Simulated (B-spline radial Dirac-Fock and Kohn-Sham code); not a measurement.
## X-ray scattering factor of Lr¹⁸⁺

System: lawrencium as Lr¹⁸⁺, configuration [Xe] 4f14 5d10 5f5 6s2.

Method: Dirac-Fock densities. Computed with an atomic code on a B-spline grid. f₀ is the Fourier transform of the spherical electron density, S the Waller-Hartree incoherent function, and s = sin θ/λ.

| s (Å⁻¹) | f₀ | S |
| --- | --- | --- |
| 0 | 85.000 | 0.000 |
| 0.05 | 84.686 | 0.292 |
| 0.07 | 84.388 | 0.567 |
| 0.08 | 84.202 | 0.736 |
| 0.11 | 83.506 | 1.361 |
| 0.13 | 82.929 | 1.865 |
| 0.17 | 81.524 | 3.048 |
| 0.21 | 79.819 | 4.401 |
| 0.26 | 77.337 | 6.229 |
| 0.33 | 73.384 | 8.858 |
| 0.41 | 68.494 | 11.776 |
| 0.51 | 62.337 | 15.225 |
| 0.65 | 54.459 | 19.819 |
| 0.81 | 47.121 | 24.774 |
| 1.02 | 39.967 | 30.651 |
| 1.27 | 33.767 | 36.787 |
| 1.6 | 27.439 | 43.241 |
| 2 | 21.482 | 49.009 |
| 2.51 | 16.533 | 54.880 |
| 3.15 | 13.353 | 60.994 |
| 3.96 | 10.857 | 66.671 |
| 4.96 | 8.166 | 71.132 |
| 6.23 | 5.937 | 74.799 |

f₀ starts at the number of electrons, 85, and has fallen to half at s ≈ 0.95 Å⁻¹. The sum of ⟨r²⟩ over the electrons is 17.09 bohr².
